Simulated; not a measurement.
One group Y is varied and pulled off as a radical: adamantane-like cage (HGe)3(YGe)O6. Gas-phase values, no solvent. Each species was relaxed from one start; no search for lower structures was made at this level. Strings in code marks are SMILES.

Level of theory: B3LYP-D3(BJ)/def2-SVP // PBE0-D3(BJ)/def2-SVP. All candidates: neutral, multiplicity 1. B3LYP has the VWN-RPA correlation part, as in Gaussian.

The HOMO is -8.30 eV. The LUMO comes out as -0.25 eV and the HOMO–LUMO gap is 8.05 eV.

Problem. Identify which member has these values.
A. adamantane-like cage (HGe)3(tert-butylGe)O6
B. adamantane-like cage (HGe)3(phenylGe)O6
C. adamantane-like cage (HGe)3(n-butylGe)O6
D. adamantane-like cage (HGe)3(benzylGe)O6

Solution. C, adamantane-like cage (HGe)3(n-butylGe)O6. The others give adamantane-like cage (HGe)3(benzylGe)O6: -6.77 eV, -0.61 eV, 6.15 eV; adamantane-like cage (HGe)3(phenylGe)O6: -7.41 eV, -1.09 eV, 6.32 eV; adamantane-like cage (HGe)3(tert-butylGe)O6: -7.98 eV, -0.28 eV, 7.71 eV
